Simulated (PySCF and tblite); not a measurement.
Values are calculated unless marked as measured or tabulated.
System: C8H6ClF, numbered as in [F:1][C:2]1=[CH:3][C@@:4]2([Cl:5])[C@H:6]3[C@@H:7]1[CH:8]=[CH:9][C@@H:10]23.

Motion: Cope rearrangement (breaking C4–C10, making C2–C8). GFN2-xTB gives an electronic barrier of 8.4 kcal/mol and a reaction energy of -0.9 kcal/mol.

PBE0/pcSseg-1 + D3(BJ), IEF-PCM dimethylsulfoxide on PBE0-D3(BJ)/def2-SVP geometries gives 11.9 kcal/mol and k(298 K) = 5.9×10⁴ s⁻¹.

(1) What does OPBE/pcSseg-1 + D3(BJ), IEF-PCM dimethylsulfoxide give on PBE0-D3(BJ)/def2-SVP geometries?

Programs: tblite and PySCF.

Answers

(1) A barrier of 10.1 kcal/mol, 1.8 below the first DFT barrier (from unrounded values), a reaction energy of 0.6 kcal/mol and, with GFN2-xTB thermal terms, ΔG‡(298 K) = 9.1 kcal/mol and k = 1.2×10⁶ s⁻¹ (1 equivalent path).

Time and hardware: the run behind this (16 atoms in its input) needed 8.6 min of wall time on one thread of Arm Neoverse V2, with a peak memory of 1.1 GiB. The host was shared with other jobs.
